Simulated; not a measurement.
This geometry of CH$_{2}$OSeSi (6 atoms, charge 0, multiplicity 1) is a first-order saddle point.

These are results of UKS PBE-D4/def2-SVP, not measurements.

```xyz
6
Properties=species:S:1:pos:R:3
O 0.251 -2.019 0.771
C 0.164 -0.973 0.206
Si 0.680 0.883 0.316
Se -0.967 -0.404 -1.368
H 0.290 0.993 -1.232
H -0.376 1.457 1.260
```

Which two structures does it join? (They come from a converged band through this point; their orientation in space is the band's.)

Bonds broken: C2–Se4, Si3–H5. Bonds formed: Se4–H5.

Initial state:

```xyz
6
Properties=species:S:1:pos:R:3
O 0.489 -2.124 0.684
C 0.121 -1.080 0.259
Si 0.076 0.744 -0.100
Se -1.587 -0.559 -0.932
H 1.136 1.291 -1.013
H -0.192 1.665 1.056
```

Final state:

```xyz
6
Properties=species:S:1:pos:R:3
O 0.473 -2.222 0.918
C 0.287 -1.084 0.825
Si 0.431 0.779 0.514
Se -0.814 0.539 -1.478
H 0.364 0.864 -2.325
H -0.699 1.060 1.500
```

How far does it lie above each of them?

1.46 eV above the first and 1.29 eV above the second. This is the barrier of this one path; another mechanism may lie lower. The orbitals stay closed-shell, which can raise the energy where a bond breaks towards radicals; this wasn't checked here.

Time of the run: 110 s on 2 threads of Intel(R) Xeon(R) CPU @ 2.60GHz (Ice Lake), with other jobs on the host, peak memory 0.22 GiB.
